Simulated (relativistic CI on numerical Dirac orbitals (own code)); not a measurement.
Radial Dirac CI calculation of Pm55+.

Command:

```sh
python run_levels.py task.json out
```

Input:

```
atom Pm  Z=61  charge=55  electrons=6
nucleus A=145  rms_radius_fm=4.9620
hamiltonian dirac-coulomb  breit=on  qed=on  c_scale=1
orbitals kli  potential=per-configuration
slater_scale 1
correlation none
mixing on
grid step=0.0125 r_max=1.2
scf mixing=0.4 start=green max_iterations=150 tolerance=2e-08 node_fill=0.05
configurations
  [He] 2s2 2p2
  [He] 2s 2p3
  [He] 2p4
  [He] 2p3 3s
  [He] 2p3 3p
end
```

Output:

```
SCF 1: [He] 2s2 2p2
 iter      energy (Ha)   residual   last orbital (Ha)
    1     -5664.906335   2.29e+00   -460.72613
    2     -5667.326673   1.37e+00   -441.17311
    3     -5668.672045   1.57e-02   -413.03501
    4     -5668.672042   1.39e-03   -413.12232
    5     -5668.672041   3.33e-05   -413.09286
    6     -5668.672041   4.61e-06   -413.09284
    7     -5668.672042   2.30e-08   -413.09284
    8     -5668.672042   6.20e-10   -413.09284
SCF 2: [He] 2s 2p3
 iter      energy (Ha)   residual   last orbital (Ha)
    1     -5640.935880   2.36e+00   -460.72613
    2     -5643.621815   1.41e+00   -440.56759
    3     -5645.109421   1.69e-02   -411.63797
    4     -5645.109547   1.86e-03   -411.73842
    5     -5645.109565   1.28e-05   -411.70207
    6     -5645.109565   1.74e-06   -411.70235
    7     -5645.109565   1.12e-08   -411.70232
SCF 3: [He] 2p4
 iter      energy (Ha)   residual   last orbital (Ha)
    1     -5615.099156   2.43e+00   -460.72613
    2     -5618.110833   1.45e+00   -439.96481
    3     -5619.767212   1.88e-02   -410.25362
    4     -5619.767729   2.55e-03   -410.36777
    5     -5619.767735   1.73e-05   -410.32284
    6     -5619.767734   3.08e-06   -410.32325
    7     -5619.767734   1.32e-08   -410.32319
SCF 4: [He] 2p3 3s
 iter      energy (Ha)   residual   last orbital (Ha)
    1     -5387.886739   2.35e+00   -207.40651
    2     -5390.222010   1.40e+00   -200.03034
    3     -5391.470104   1.44e-02   -189.61513
    4     -5391.471373   2.00e-03   -189.54697
    5     -5391.471284   2.33e-05   -189.53305
    6     -5391.471285   1.82e-06   -189.53303
      ... 2 steps not shown
SCF 5: [He] 2p3 3p
 iter      energy (Ha)   residual   last orbital (Ha)
    1     -5380.819471   2.33e+00   -199.58815
    2     -5383.269907   1.39e+00   -191.68461
    3     -5384.597209   1.46e-02   -180.58129
    4     -5384.598104   2.05e-03   -180.51923
    5     -5384.598050   1.78e-05   -180.50470
    6     -5384.598050   1.92e-06   -180.50468
    7     -5384.598050   8.43e-08   -180.50468
    8     -5384.598050   5.35e-10   -180.50468
orbital energies (Ha): 1s -1857.1549  2s -444.1051  2p1/2 -436.0602  2p3/2 -413.0928
configuration averages (Ha): Dirac-Coulomb, Breit, QED
  2s2 2p2                      -5668.672042    4.727097    5.562977
  2s 2p3                       -5645.109565    4.806323    5.235059
  2p4                          -5619.767734    4.942817    4.907616
  2p3 3s                       -5391.471285    4.538092    4.972528
  2p3 3p                       -5384.598050    4.559471    4.880213
levels: no., configuration, term, J, E (cm-1), weight
   1 2s2 2p2                3P   0                0.0  0.69
   2 2s2 2p2                3P   1          4685161.1  1.00
   3 2s2 2p2                1D   2          4824111.4  0.64
   4 2s 2p3                 3P*  2          6482095.2  0.47
   5 2s 2p3                 3D*  1          7053657.3  0.33
   6 2s2 2p2                3P   2          9634727.5  0.63
   7 2s2 2p2                1S   0         10018918.9  0.68
   8 2s 2p3                 5S*  2         10992485.3  0.49
   9 2s 2p3                 3D*  3         11314461.5  1.00
  10 2s 2p3                 3P*  0         11678458.1  1.00
  11 2s 2p3                 3S*  1         11826777.6  0.49
  12 2s 2p3                 1D*  2         11912201.6  0.73
  13 2s 2p3                 3P*  1         11934473.5  0.58
  14 2p4                    3P   2         13829975.9  0.69
lowest total energy -5687.774867 Ha
end: converged
```

Against the reference input this run has: end of the grid at 1.2 bohr. The reference run ends at -5687.774867 Ha with Breit and QED terms. The change (end of the grid at 1.2 bohr) leaves the energy and the levels as they were.
